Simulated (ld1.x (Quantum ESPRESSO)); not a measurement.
Logarithmic derivatives: Mg, ultrasoft

Mg, ultrasoft, made with ld1.x (Quantum ESPRESSO) 7.5 (PBE, non-relativistic). Core [He] 2s2, reference 2p6 3s0 3p0 (charge +2). Waves: 3s (bound, empty): rcut 1.90, rcutus 2.15 bohr; 3s channel at -0.95 Ry: rcut 1.90, rcutus 2.15 bohr; 2p (bound): rcut 1.10, rcutus 1.45 bohr; 3p (bound, empty): rcut 1.10, rcutus 1.45 bohr; 3d channel at 0.05 Ry: rcut 1.45, rcutus 1.75 bohr; 3d channel at 2.15 Ry: rcut 1.45, rcutus 1.75 bohr. Local part: all-electron potential smoothed inside 2.10 bohr (lloc = -1). Core correction: Bessel-smoothed model core inside 1.35 bohr. Augmentation charge: PSQ, radius 1.05 bohr.

The phase is arctan(r·u′/u) with u = r·R(r), unwrapped; energies in Ry, scanned from -7 to 5 Ry. A pole is an energy at which the radial function vanishes at the test radius. The pseudo phase is shifted by a multiple of π to meet the all-electron one at the reference energy, and phase errors are pseudo minus all-electron; the curves can meet again beyond the range given. Levels narrower than the energy grid can be missing from the lists of poles.

Problem. For each channel, where are the poles, and over which energies does the pseudopotential scatter like the atom?

Solution.

| channel | radius (bohr) | reference energy (Ry) | poles, all-electron | poles, pseudo | unbroken range about the reference energy with phases within 0.05 rad | phase error 1 Ry above the reference energy (rad) |
| --- | --- | --- | --- | --- | --- | --- |
| s | 2.36 | -1.34 | 0.85 | 0.84, 4.77 | below 2.8 | -0.000 |
| p | 2.36 | -0.95 | -4.88, 1.60 | -4.88, 1.62 | below 4.6 | +0.001 |
| d | 2.36 | 0.05 | 1.93 | 1.93 | the whole range | +0.000 |

Phases in the p channel:

```
E (Ry)  all-electron  pseudo
 -7.00         1.386   1.386
 -6.48         1.375   1.375
 -5.96         1.362   1.362
 -5.44         1.340   1.340
 -4.92        -0.519  -0.519
 -4.40        -1.801  -1.801
 -3.88        -1.835  -1.835
 -3.36        -1.872  -1.871
 -2.84        -1.922  -1.922
 -2.32        -2.001  -2.001
 -1.80        -2.145  -2.144
 -1.28        -2.479  -2.479
 -0.76        -3.345  -3.345
 -0.24        -4.151  -4.151
  0.28        -4.457  -4.456
  0.80        -4.596  -4.595
  1.32        -4.678  -4.677
  1.84        -4.737  -4.736
  2.36        -4.788  -4.785
  2.88        -4.838  -4.834
  3.40        -4.897  -4.889
  3.92        -4.978  -4.962
  4.44        -5.114  -5.078
  4.96        -5.424  -5.313
```

Cost: the calculation behind this took 0.69 s of wall time on one thread (processor not recorded).
